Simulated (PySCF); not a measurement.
C3H8O2, charge -1, doublet, at the geometry of the source list (a state made from the parent by changing its charge; the spin is typed, not shown lowest) (in this run its highest filled SCF level lies above zero, so its values depend strongly on the basis, on diffuse functions most of all); DF-PBE/def2-SVP (PySCF).

The PySCF input:
```python
from pyscf import gto, scf, dft

mol = gto.Mole()
mol.atom = '''
    C     1.497400    0.210700    0.264200
    C     0.093400    0.382000   -0.303400
    O    -0.622000    1.416100    0.347900
    C    -0.719300   -0.918800   -0.221100
    O    -2.000200   -0.747600   -0.768800
    H     2.036800    1.152300    0.207500
    H     1.448400   -0.104700    1.305700
    H     2.040100   -0.541100   -0.300400
    H     0.141200    0.702500   -1.349600
    H    -0.595600    1.252100    1.298300
    H    -0.232700   -1.716000   -0.785600
    H    -0.795300   -1.230700    0.835300
    H    -2.292100    0.143300   -0.529900
'''
mol.basis = 'def2-svp'
mol.charge = -1
mol.spin = 1
mol.verbose = 4
mol.build()

mf = dft.UKS(mol)
mf.xc = 'pbe'
mf = mf.density_fit(auxbasis='def2-universal-jkfit')
mf.kernel()
```

Question: What does PySCF print? Leave out banner, timings and long lists.

Answer: 
```
PySCF version 2.14.0

[INPUT] verbose = 4
[INPUT] num. atoms = 13
[INPUT] num. electrons = 43
[INPUT] charge = -1
[INPUT] spin (= nelec alpha-beta = 2S) = 1
[INPUT] symmetry False subgroup None
[INPUT] Mole.unit = angstrom
[INPUT] Symbol           X                Y                Z      unit          X                Y                Z       unit  Magmom
[INPUT]  1 C      1.497400000000   0.210700000000   0.264200000000 AA    2.829675898924   0.398165294446   0.499265642110 Bohr   0.0
[INPUT]  2 C      0.093400000000   0.382000000000  -0.303400000000 AA    0.176500420034   0.721875379584  -0.573342906193 Bohr   0.0
[INPUT]  3 O     -0.622000000000   1.416100000000   0.347900000000 AA   -1.175409649479   2.676041164997   0.657435718736 Bohr   0.0
[INPUT]  4 C     -0.719300000000  -0.918800000000  -0.221100000000 AA   -1.359280001400  -1.736280363250  -0.417818446141 Bohr   0.0
[INPUT]  5 O     -2.000200000000  -0.747600000000  -0.768800000000 AA   -3.779830194355  -1.412759250725  -1.452821444566 Bohr   0.0
[INPUT]  6 H      2.036800000000   1.152300000000   0.207500000000 AA    3.848994170514   2.177531413336   0.392118170847 Bohr   0.0
[INPUT]  7 H      1.448400000000  -0.104700000000   1.305700000000 AA    2.737079318820  -0.197854325242   2.467415400845 Bohr   0.0
[INPUT]  8 H      2.040100000000  -0.541100000000  -0.300400000000 AA    3.855230266725  -1.022530806002  -0.567673727819 Bohr   0.0
[INPUT]  9 H      0.141200000000   0.702500000000  -1.349600000000 AA    0.266829328789   1.327532602507  -2.550374377713 Bohr   0.0
[INPUT] 10 H     -0.595600000000   1.252100000000   1.298300000000 AA   -1.125520879791   2.366126080568   2.453431427523 Bohr   0.0
[INPUT] 11 H     -0.232700000000  -1.716000000000  -0.785600000000 AA   -0.439739269186  -3.242770029754  -1.484568843458 Bohr   0.0
[INPUT] 12 H     -0.795300000000  -1.230700000000   0.835300000000 AA   -1.502899186867  -2.325685941502   1.578488231849 Bohr   0.0
[INPUT] 13 H     -2.292100000000   0.143300000000  -0.529900000000 AA   -4.331441250116   0.270797753650  -1.001365873407 Bohr   0.0

nuclear repulsion = 195.316196438787
number of shells = 54
number of NR pGTOs = 176
number of NR cGTOs = 110
basis = def2-svp
ecp = {}

******** <class 'pyscf.df.df_jk.DFUKS'> ********
method = DFUKS
initial guess = minao
damping factor = 0
level_shift factor = 0
DIIS = <class 'pyscf.scf.diis.CDIIS'>
diis_start_cycle = 1
diis_space = 8
diis_damp = 0
SCF conv_tol = 1e-09
SCF conv_tol_grad = None
SCF max_cycles = 50
direct_scf = False
number electrons alpha = 22  beta = 21
XC library pyscf.dft.libxc version 7.1.2
    S. Lehtola, C. Steigemann, M. J. T. Oliveira, and M. A. L. Marques,  SoftwareX 7, 1–5 (2018)
XC functionals = pbe
    J. P. Perdew, K. Burke, and M. Ernzerhof,  Phys. Rev. Lett. 77, 3865 (1996)
    J. P. Perdew, K. Burke, and M. Ernzerhof,  Phys. Rev. Lett. 78, 1396 (1997)
    J. P. Perdew, K. Burke, and M. Ernzerhof,  Phys. Rev. Lett. 77, 3865 (1996)
    J. P. Perdew, K. Burke, and M. Ernzerhof,  Phys. Rev. Lett. 78, 1396 (1997)
radial grids:
    Treutler-Ahlrichs [JCP 102, 346 (1995); DOI:10.1063/1.469408] (M4) radial grids

becke partition: Becke, JCP 88, 2547 (1988); DOI:10.1063/1.454033
pruning grids: <function nwchem_prune>
grids dens level: 3
symmetrized grids: False
atomic radii adjust function: <function treutler_atomic_radii_adjust>
small_rho_cutoff = 0
Set gradient conv threshold to 3.16228e-05
tot grids = 148984
init E= -269.311741792343

cycle= 1 E= -268.692962523799  delta_E= 0.619  |g|= 0.744  |ddm|= 3.84
cycle= 2 E= -267.873027047629  delta_E= 0.82  |g|= 1.56  |ddm|= 12.5
cycle= 3 E= -268.891179989536  delta_E= -1.02  |g|= 0.27  |ddm|= 11.7
cycle= 4 E= -268.917166087445  delta_E= -0.026  |g|= 0.178  |ddm|= 6.14
cycle= 5 E= -268.936849111786  delta_E= -0.0197  |g|= 0.0399  |ddm|= 2.98
cycle= 6 E= -268.937658710279  delta_E= -0.00081  |g|= 0.0119  |ddm|= 0.551
cycle= 7 E= -268.93774892604  delta_E= -9.02e-05  |g|= 0.0043  |ddm|= 0.245
cycle= 8 E= -268.937754358351  delta_E= -5.43e-06  |g|= 0.00226  |ddm|= 0.0429
cycle= 9 E= -268.937758397967  delta_E= -4.04e-06  |g|= 0.000519  |ddm|= 0.0427
cycle= 10 E= -268.937758460938  delta_E= -6.3e-08  |g|= 0.000264  |ddm|= 0.0079
cycle= 11 E= -268.937758515029  delta_E= -5.41e-08  |g|= 9.81e-05  |ddm|= 0.00583
cycle= 12 E= -268.937758520057  delta_E= -5.03e-09  |g|= 2.85e-05  |ddm|= 0.00089
cycle= 13 E= -268.93775852044  delta_E= -3.83e-10  |g|= 1.1e-05  |ddm|= 0.000231
Extra cycle  E= -268.93775852008  delta_E= 3.6e-10  |g|= 2.42e-05  |ddm|= 0.00059
converged SCF energy = -268.93775852008  <S^2> = 0.75072303  2S+1 = 2.0007229
```
